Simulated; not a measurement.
## Nudged elastic band run: BClFH₃O

input.yaml

```yaml
crystal:
  periodic: [false, false, false]
  atoms:
    - { symbol: B, position_ang: [0.022561, 0.053742, 0.153527] }
    - { symbol: F, position_ang: [-0.133192, -0.693247, 1.279545] }
    - { symbol: Cl, position_ang: [1.62575, -0.216914, -0.704444] }
    - { symbol: H, position_ang: [-0.936984, 0.180238, -0.566808] }
    - { symbol: O, position_ang: [0.287364, 1.586854, 0.816767] }
    - { symbol: H, position_ang: [1.231143, 1.748422, 0.639155] }
    - { symbol: H, position_ang: [0.200557, 1.467104, 1.776057] }
basis:
  gaussian: { orbitals: def2-SVP }
hamiltonian:
  xc: pbe0
  dispersion: d4
neb:
  order_check: false
  images: 8
  f_tol: 0.05
  max_iterations: 60
  climbing: false
  final_atoms:
    - { symbol: B, position_ang: [0.26068736, 0.50995263, -0.36987165] }
    - { symbol: F, position_ang: [-0.31406128, -0.21979784, 2.40455344] }
    - { symbol: Cl, position_ang: [1.67080567, -0.18767384, -1.15330993] }
    - { symbol: H, position_ang: [-0.84138695, 0.12104449, -0.63394535] }
    - { symbol: O, position_ang: [0.40978816, 1.51877232, 0.52176823] }
    - { symbol: H, position_ang: [1.33222419, 1.78190042, 0.64556875] }
    - { symbol: H, position_ang: [-0.22085815, 0.60200082, 1.9790355] }
  initial_path:
    images:
      - { positions_ang: [[0.022561, 0.053742, 0.153527], [-0.133192, -0.693247, 1.279545], [1.62575, -0.216914, -0.704444], [-0.936984, 0.180238, -0.566808], [0.287364, 1.586854, 0.816767], [1.231143, 1.748422, 0.639155], [0.200557, 1.467104, 1.776057]] }
      - { positions_ang: [[0.01573654, 0.04323297, 0.11891842], [-0.11206425, -0.53526754, 1.36575319], [1.62411825, -0.17897001, -0.74853095], [-0.95707093, 0.14732419, -0.57769211], [0.3106995, 1.58537081, 0.75386569], [1.20987982, 1.69881649, 0.76724054], [0.20590008, 1.36569208, 1.71424422]] }
      - { positions_ang: [[0.00891207, 0.03272394, 0.08430985], [-0.09093651, -0.37728807, 1.45196139], [1.62248649, -0.14102602, -0.79261789], [-0.97715787, 0.11441039, -0.58857623], [0.334035, 1.58388762, 0.69096438], [1.18861665, 1.64921098, 0.89532607], [0.21124316, 1.26428016, 1.65243143]] }
      - { positions_ang: [[0.00208761, 0.0222149, 0.04970127], [-0.06980876, -0.21930861, 1.53816958], [1.62085474, -0.10308203, -0.83670484], [-0.9972448, 0.08149658, -0.59946034], [0.35737051, 1.58240443, 0.62806306], [1.16735347, 1.59960547, 1.02341161], [0.21658624, 1.16286825, 1.59061865]] }
      - { positions_ang: [[-0.00473685, 0.01170587, 0.0150927], [-0.04868102, -0.06132915, 1.62437778], [1.61922299, -0.06513804, -0.88079179], [-1.01733174, 0.04858277, -0.61034445], [0.38070601, 1.58092124, 0.56516175], [1.14609029, 1.54999997, 1.15149715], [0.22192932, 1.06145633, 1.52880587]] }
      - { positions_ang: [[0.02172163, 0.06239594, -0.04306271], [-0.06877761, -0.00872368, 1.74937871], [1.62422917, -0.06188913, -0.93066578], [-1.00670985, 0.04200572, -0.61780416], [0.39430869, 1.57335661, 0.53238411], [1.15732154, 1.55371979, 1.15220979], [0.17510541, 0.96533375, 1.55135903]] }
      - { positions_ang: [[0.08146306, 0.17428511, -0.12476495], [-0.13009852, -0.06149222, 1.9131724], [1.6358733, -0.09333531, -0.98632682], [-0.96537912, 0.06176541, -0.62183945], [0.39817856, 1.55971054, 0.52973014], [1.2010472, 1.61076495, 1.02554953], [0.07611452, 0.87450052, 1.65827815]] }
      - { positions_ang: [[0.1412045, 0.28617429, -0.20646718], [-0.19141944, -0.11426076, 2.07696608], [1.64751742, -0.12478149, -1.04198785], [-0.9240484, 0.08152511, -0.62587475], [0.40204843, 1.54606447, 0.52707617], [1.24477286, 1.6678101, 0.89888927], [-0.02287637, 0.78366729, 1.76519727]] }
      - { positions_ang: [[0.20094593, 0.39806346, -0.28816942], [-0.25274036, -0.1670293, 2.24075976], [1.65916155, -0.15622767, -1.09764889], [-0.88271767, 0.1012848, -0.62991005], [0.4059183, 1.53241839, 0.5244222], [1.28849852, 1.72485526, 0.77222901], [-0.12186726, 0.69283405, 1.87211639]] }
      - { positions_ang: [[0.26068736, 0.50995263, -0.36987165], [-0.31406128, -0.21979784, 2.40455344], [1.67080567, -0.18767384, -1.15330993], [-0.84138695, 0.12104449, -0.63394535], [0.40978816, 1.51877232, 0.52176823], [1.33222419, 1.78190042, 0.64556875], [-0.22085815, 0.60200082, 1.9790355]] }
```

Launched with:

```bash
$ dft run input.yaml --threads 1 --pin off --max-ram 2048MiB --backend cpu --events-out ev --progress --plain --runs-dir out
```

Output, in part (warnings, iteration lines, the closing report on the highest movable image, with atoms numbered from 0):

```
NEB end point (image 0): max|allowed force component| = 2.036e-2 eV/Å (the criterion of neb.relax_end_points is 1.000e-2)
NEB end point (image 9): max|allowed force component| = 1.997e-2 eV/Å (the criterion of neb.relax_end_points is 1.000e-2)
NEB iter   1: max|band force component| = 6.679e0 eV/Å  barrier→ = 3.5100 eV  barrier← = 3.0796 eV  Δτ_max = 0.1994 Å  (260 SCF iters)
NEB iter   2: max|band force component| = 1.932e0 eV/Å  barrier→ = 1.5601 eV  barrier← = 1.1296 eV  Δτ_max = 0.2000 Å  (254 SCF iters)
NEB iter   3: max|band force component| = 1.712e0 eV/Å  barrier→ = 1.1847 eV  barrier← = 0.7542 eV  Δτ_max = 0.1981 Å  (229 SCF iters)
NEB iter   4: max|band force component| = 1.484e0 eV/Å  barrier→ = 1.1310 eV  barrier← = 0.7005 eV  Δτ_max = 0.0949 Å  (241 SCF iters)
NEB iter   5: max|band force component| = 6.985e-1 eV/Å  barrier→ = 1.0214 eV  barrier← = 0.5909 eV  Δτ_max = 0.0763 Å  (234 SCF iters)
NEB iter   6: max|band force component| = 6.608e-1 eV/Å  barrier→ = 0.9758 eV  barrier← = 0.5453 eV  Δτ_max = 0.0625 Å  (237 SCF iters)
NEB iter   7: max|band force component| = 5.213e-1 eV/Å  barrier→ = 0.9492 eV  barrier← = 0.5187 eV  Δτ_max = 0.0275 Å  (240 SCF iters)
NEB iter   8: max|band force component| = 2.025e-1 eV/Å  barrier→ = 0.9334 eV  barrier← = 0.5030 eV  Δτ_max = 0.0221 Å  (227 SCF iters)
NEB iter   9: max|band force component| = 1.073e-1 eV/Å  barrier→ = 0.9305 eV  barrier← = 0.5000 eV  Δτ_max = 0.0190 Å  (219 SCF iters)
NEB iter  10: max|band force component| = 1.492e-1 eV/Å  barrier→ = 0.9219 eV  barrier← = 0.4914 eV  Δτ_max = 0.0095 Å  (230 SCF iters)
NEB iter  11: max|band force component| = 5.338e-2 eV/Å  barrier→ = 0.9229 eV  barrier← = 0.4924 eV  Δτ_max = 0.0098 Å  (206 SCF iters)
NEB iter  12: max|band force component| = 7.759e-2 eV/Å  barrier→ = 0.9245 eV  barrier← = 0.4941 eV  Δτ_max = 0.0039 Å  (191 SCF iters)
NEB iter  13: max|band force component| = 5.032e-2 eV/Å  barrier→ = 0.9251 eV  barrier← = 0.4946 eV  Δτ_max = 0.0011 Å  (171 SCF iters)
NEB iter  14: max|band force component| = 9.254e-3 eV/Å  barrier→ = 0.9251 eV  barrier← = 0.4946 eV  Δτ_max = 0.0000 Å  (364 SCF iters)
Total energy: -17995.79558295 eV, -661.3332896850 hartree
Atom 0 at     0.117692     0.366026     0.006759 Å, force     0.084760     0.224168    -0.184961 eV/Å
Atom 1 at    -0.119830    -0.324407     1.569157 Å, force    -0.002118     0.051284     0.253916 eV/Å
Atom 2 at     1.602440    -0.340232    -0.686264 Å, force     0.000645    -0.014099    -0.020186 eV/Å
Atom 3 at    -0.929652     0.200185    -0.553325 Å, force     0.003068    -0.008440     0.021802 eV/Å
Atom 4 at     0.310318     1.631461     0.698372 Å, force     0.027446     0.071677    -0.202691 eV/Å
Atom 5 at     1.234778     1.908550     0.662283 Å, force     0.029693     0.029495    -0.045604 eV/Å
Atom 6 at     0.081453     0.684615     1.696816 Å, force    -0.143495    -0.354084     0.177724 eV/Å
Dipole moment:     0.167315     0.357225     0.283808 e Å
```

The forces met the threshold. No image climbed, so the highest image needn't sit at the top of the path. The orbitals stay closed-shell, which can raise the energy where a bond breaks towards radicals; this wasn't checked here.

Final band (atoms are numbered from 1 in the order of the input):

```
image  path coordinate (Å)  energy (eV)  B1–F2 (Å)  O5–H7 (Å)  F2–H7 (Å)
    0                 0.00         0.00       1.36       0.97       2.24
    1                 0.27         0.06       1.38       0.97       1.93
    2                 0.55         0.30       1.43       1.00       1.59
    3                 0.82         0.80       1.55       1.14       1.27
    4                 1.10         0.93       1.72       1.39       1.04
    5                 1.37         0.70       2.00       1.63       0.96
    6                 1.65         0.53       2.31       1.80       0.94
    7                 1.92         0.46       2.58       1.88       0.93
    8                 2.20         0.44       2.78       1.87       0.93
    9                 2.47         0.43       2.93       1.83       0.93
```

Time of the run: 4.9 min on 1 thread of Arm Neoverse V1, with other jobs on the host, peak memory 0.15 GiB.
